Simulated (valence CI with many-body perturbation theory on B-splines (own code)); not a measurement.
## Level structure of Bh³⁵⁺

Method: relativistic CI+MBPT: four valence electrons over a frozen Dirac-Fock core [Xe] 4f14, radial functions for each j: 7 s, 7 p, 8 d, 6 f, 4 g, 1 h, with the one-electron correlation potential Σ1, the two-electron term Σ2, the three-electron term Σ3, Breit, model QED; selected CI, second order for the rest, scaled by the run's own slope (own B-spline code, finite nucleus).

No measured spectrum was set against this ion. As an estimate, large intervals hold to a few tenths of a per cent, small ones and those within an open d or f shell to about a per cent. Only levels of the ground parity were solved; by the run's estimate the other parity begins above the list, which can be wrong where configurations are misplaced.

Levels 1 to 31 of 31, with energies above the lowest level, (5d3/2^4) J=0. "Leading %" is the weight of the configuration and term that name the level; weights of strongly mixed levels are sums over their largest components and can fall short, so below about 35 % the name and the second component can differ from the true leading terms, or belong to a minority configuration. In the jj column 3d3/2^4 stands for four electrons in 3d with j = 3/2. Lifetimes count E1, E2, E3, M1 and M2 decay at the calculated energies, and are blank where another channel may lead or the interval is too uncertain; long ones can be off by a factor of two.

| No. | Configuration | Term | J | E (cm⁻¹) | Leading % | g | Lifetime | Leading jj |
| --- | --- | --- | --- | --- | --- | --- | --- | --- |
| 1 | 5d4 | 3P | 0 | 0 | 61 |  |  | 5d3/2^4 (99 %) |
| 2 | 5d4 | 5D | 1 | 218270 | 55 | 1.498 | 4.05 μs | 5d3/2^3 5d5/2 (99 %) |
| 3 | 5d4 | 3F | 4 | 249880 | 27 | 1.059 |  | 5d3/2^3 5d5/2 (99 %) |
| 4 | 5d4 | 5D | 2 | 255980 | 27 | 1.185 | 660 μs | 5d3/2^3 5d5/2 (97 %) |
| 5 | 5d4 | 3F | 3 | 263230 | 31 | 1.104 | 48.1 ms | 5d3/2^3 5d5/2 (98 %) |
| 6 | 5d4 | 5D | 2 | 457690 | 58 | 1.331 | 2.41 μs | 5d3/2^2 5d5/2^2 (98 %) |
| 7 | 5d4 | 5D | 0 | 458510 | 67 |  | 1.79 μs | 5d3/2^2 5d5/2^2 (99 %) |
| 8 | 5d4 | 3H | 4 | 467710 | 40 | 1.142 | 4.01 μs | 5d3/2^2 5d5/2^2 (99 %) |
| 9 | 5d4 | 5D | 3 | 470080 | 48 | 1.196 | 4.04 μs | 5d3/2^2 5d5/2^2 (97 %) |
| 10 | 5d4 | 3H | 5 | 481620 | 66 | 1.087 | 8.18 μs | 5d3/2^2 5d5/2^2 (100 %) |
| 11 | 5d4 | 1I | 6 | 491130 | 55 | 1.071 | 5.16 ms | 5d3/2^2 5d5/2^2 (100 %) |
| 12 | 5d4 | 3D | 1 | 491340 | 45 | 1.045 | 4.37 μs | 5d3/2^2 5d5/2^2 (98 %) |
| 13 | 5d4 | 3F | 3 | 498450 | 45 | 1.053 | 6.32 μs | 5d3/2^2 5d5/2^2 (99 %) |
| 14 | 5d4 | 3G | 4 | 502760 | 51 | 1.036 | 19.6 μs | 5d3/2^2 5d5/2^2 (99 %) |
| 15 | 5d4 | 3F | 2 | 504920 | 34 | 1.071 | 13.0 μs | 5d3/2^2 5d5/2^2 (99 %) |
| 16 | 5d4 | 3F | 2 | 534760 | 53 | 0.970 | 3.68 μs | 5d3/2^2 5d5/2^2 (99 %) |
| 17 | 5d4 | 3F | 4 | 546030 | 64 | 1.177 | 13.4 μs | 5d3/2^2 5d5/2^2 (99 %) |
| 18 | 5d4 | 1D | 2 | 575800 | 50 | 1.092 | 57.9 μs | 5d3/2^2 5d5/2^2 (97 %) |
| 19 | 5d4 | 1S | 0 | 615780 | 54 |  | 13.0 μs | 5d3/2^2 5d5/2^2 (95 %) |
| 20 | 5d4 | 5D | 4 | 708260 | 42 | 1.183 | 1.98 μs | 5d3/2 5d5/2^3 (98 %) |
| 21 | 5d4 | 3F | 3 | 710080 | 40 | 1.229 | 1.78 μs | 5d3/2 5d5/2^3 (99 %) |
| 22 | 5d4 | 3D | 1 | 721830 | 44 | 1.052 | 1.46 μs | 5d3/2 5d5/2^3 (99 %) |
| 23 | 5d4 | 3G | 5 | 727990 | 66 | 1.140 | 3.54 μs | 5d3/2 5d5/2^3 (100 %) |
| 24 | 5d4 | 3H | 6 | 730950 | 55 | 1.089 | 4.27 μs | 5d3/2 5d5/2^3 (100 %) |
| 25 | 5d4 | 3F | 2 | 744680 | 45 | 1.059 | 2.31 μs | 5d3/2 5d5/2^3 (98 %) |
| 26 | 5d4 | 3D | 3 | 750060 | 36 | 1.088 | 3.04 μs | 5d3/2 5d5/2^3 (99 %) |
| 27 | 5d4 | 1S | 0 | 766090 | 68 |  | 3.87 μs | 5d3/2 5d5/2^3 (94 %) |
| 28 | 5d4 | 3P | 1 | 781850 | 86 | 1.393 | 2.57 μs | 5d3/2 5d5/2^3 (99 %) |
| 29 | 5d4 | 3F | 3 | 783720 | 62 | 1.060 | 3.54 μs | 5d3/2 5d5/2^3 (100 %) |
| 30 | 5d4 | 1G | 4 | 786640 | 62 | 1.055 | 3.36 μs | 5d3/2 5d5/2^3 (99 %) |
| 31 | 5d4 | 1D | 2 | 792630 | 54 | 1.122 | 3.58 μs | 5d3/2 5d5/2^3 (96 %) |

The ionisation energy to 5d3 2D_3/2 of the next ion comes out as 1198.8 eV (NIST: 1197 ± 5 eV (theoretical)). All 31 levels together are meant to be complete up to 824340 cm⁻¹.

Run time: the calculation behind this took 61 s of wall time on one thread of Arm Neoverse V2. The host was shared with other jobs, which can slow a run.
